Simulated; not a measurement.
Consider the ligand exchange at the Si–C bond: `C[SiH2][SiH](O)O` + H–F → `O[SiH](O)[SiH2]F` + CH₄.

Gas-phase electronic energies from the program, PBE0-D4/def2-TZVP geometries. CCSD(T)/CBS adds triple-zeta CCSD(T) − MP2 to the extrapolated MP2 energy (def2 sets, frozen cores). This one scheme is used for every species. DFT in def2-TZVPP. One conformer a species, not always the lowest.

`C[SiH2][SiH](O)O`:

Cartesian coordinates in Å:
```
C -1.090 1.670 0.052
Si -0.581 0.252 -1.071
Si 0.838 -1.242 0.048
O 2.290 -0.573 0.461
O -0.036 -1.703 1.371
H -1.578 1.287 0.951
H -1.785 2.341 -0.458
H -0.222 2.259 0.361
H 0.118 0.780 -2.278
H -1.787 -0.487 -1.542
H 1.241 -2.430 -0.751
H 2.273 0.255 0.942
H 0.320 -2.409 1.914
```

H–F:

Z-matrix (Å, degrees):
```
F
H 1 0.920
```

`O[SiH](O)[SiH2]F`:

Cartesian coordinates in Å:
```
O -0.730 -0.805 -1.626
Si -0.633 -0.556 -0.002
O 0.171 -1.746 0.799
Si 0.600 1.404 0.420
F 1.733 1.487 -0.726
H 0.076 -0.704 -2.135
H -2.052 -0.496 0.433
H -0.208 -2.627 0.799
H -0.241 2.625 0.300
H 1.284 1.419 1.739
```

CH₄:

Cartesian coordinates in Å:
```
C 0.000 0.000 0.000
H 0.495 -0.742 -0.627
H 0.676 0.314 0.795
H -0.898 -0.435 0.438
H -0.274 0.863 -0.606
```

```json
{"level": "r2SCAN-D4", "ΔE (kJ/mol)": "-131.7"}
{"level": "r2SCAN", "ΔE (kJ/mol)": "-133.1"}
{"level": "PBE0", "ΔE (kJ/mol)": "-123.7"}
{"level": "SCS-MP2/def2-TZVPP", "ΔE (kJ/mol)": "-133.0"}
```

(1) What does CCSD(T)/CBS give? (An estimate is asked.)

Largest T1 diagnostic among the species: 0.012.

## Answers

(1) Computed: -126.1 kJ/mol. The listed levels differ from it by -5.6, -7.0, 2.4, -6.9 kJ/mol.

In def2-TZVPP, CCSD(T) changes the Hartree–Fock value by +28.0 kJ/mol (the triples alone add +3.5 kJ/mol) and MP2 changes it by +28.2 kJ/mol. The D4 term adds +7.1 kJ/mol with B3LYP and +4.1 kJ/mol with PBE0; it sums over pairs of atoms, weighted by their polarisabilities, and B3LYP, whose exchange is more repulsive, gets the larger term.

CCSD(T)/CBS has its own doubt, a few kJ/mol and more with outer-core shells, so smaller differences from it don't rank the levels.

B3LYP here is the variant with VWN-RPA as its local correlation; programs differ in this.

Wall times of runs on species here (2 to 13 atoms): PBE0-D4/def2-TZVPP single point (4 runs), 0.15 to 1.8 s each; r2SCAN-D4/def2-TZVPP single point (4 runs), 0.5 to 2.1 s each; PBE0-D4/def2-TZVP vibrational analysis (3 runs), 1.2 to 66 s each; PBE0-D4/def2-TZVP relaxation (4 runs), 0.76 to 30 s each; CCSD(T)/def2-TZVPP single point (4 runs), 0.25 to 83 s each. They ran on 2 to 4 threads of AMD EPYC 9R45 or Intel Xeon 6975P-C (where recorded). Some hosts were shared, so the times are rough. The program was a development build.
